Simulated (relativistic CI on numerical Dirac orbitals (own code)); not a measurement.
A reference radial Dirac CI calculation of Po17+ gave the lowest total energy -22088.58254 Ha in 36 SCF steps, from this input:

```
atom Po  Z=84  charge=17  electrons=67
nucleus A=209  rms_radius_fm=5.5628
hamiltonian dirac-coulomb  breit=on  qed=on  c_scale=1
orbitals kli  potential=per-configuration
slater_scale 1
correlation none
mixing on
grid step=0.0125 r_max=11.2
scf mixing=0.4 start=green max_iterations=150 tolerance=2e-08 node_fill=0.05
configurations
  [Kr] 4d10 4f14 5s2 5p5
  [Kr] 4d10 4f14 5s 5p6
  [Kr] 4d10 4f14 5s2 5p4 5d
end
```

One setting was then changed (and the iteration limit cut to 81), and the output read:

```
error: the grid has 8116 points, outside 40 to 4096
end: refused
```

Q: Which setting was changed?
A. grid step
B. configuration list
C. SCF mixing
D. speed of light

A: A. The grid step 0.002. This setting is bad on purpose; its numbers may not be properties of the ion.
